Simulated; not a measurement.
One change: `CB(Cl)Cl` becomes `ClB(Cl)[SeH]`.

PBE0-D4/def2-TZVP geometries, multiplicity 1. Each molecule was computed in one conformer, which needn't be the lowest.

Scalar relativity is left out up to krypton.

| property | `CB(Cl)Cl` |
| --- | --- |
| HOMO–LUMO gap (ωB97M-V/def2-TZVPP) / eV | 12.11 |
| HOMO–LUMO gap (PBE0/def2-TZVPP) / eV | 7.73 |
| HOMO–LUMO gap (PBE/def2-TZVPP) / eV | 5.34 |
| LUMO energy (ωB97M-V/def2-TZVPP) / eV | 0.90 |
| HOMO energy (ωB97M-V/def2-TZVPP) / eV | -11.21 |
| size of the dipole moment (PBE/def2-TZVPP) / D | 1.35 |

(1) What does the change do to each property? (Best estimate.)

Results:

(1) The program gave:
```csv
property,`ClB(Cl)[SeH]`,shift
HOMO–LUMO gap (ωB97M-V/def2-TZVPP) / eV,10.55,-1.56
HOMO–LUMO gap (PBE0/def2-TZVPP) / eV,6.38,-1.35
HOMO–LUMO gap (PBE/def2-TZVPP) / eV,4.38,-0.96
LUMO energy (ωB97M-V/def2-TZVPP) / eV,0.62,-0.28
HOMO energy (ωB97M-V/def2-TZVPP) / eV,-9.93,1.28
size of the dipole moment (PBE/def2-TZVPP) / D,1.02,-0.33
```

With PBE0 the HOMO rises by 1.12 eV and the LUMO falls by 0.23 eV, so the gap narrows by about 1.35 eV. PBE moves the HOMO by 0.82 eV and ωB97M-V by 1.28 eV. The zero-point energy changes by -73.1 kJ/mol with -6 modes. Dipoles are sizes alone; their direction can turn.

Spin–orbit coupling is left out; it splits and shifts lone-pair levels of the heavy atoms by tenths of an eV.

Positive LUMOs are unbound, so they and the gaps depend on the basis.

Wall-clock times of runs on species here (5 to 7 atoms): PBE0-D4/def2-TZVPP single point (2 runs), 1.6 to 3.5 s each; B97M-V/def2-TZVPP single point (2 runs), 5.5 to 9.5 s each; PBE0-D4/def2-TZVP relaxation (2 runs), 29 to 51 s each; PBE0-D4/def2-TZVP vibrational analysis (2 runs), 52 to 99 s each. They ran on 2 to 4 threads of Arm Neoverse V1 (where recorded). Some hosts were shared, so the times are rough. The program was a development build.
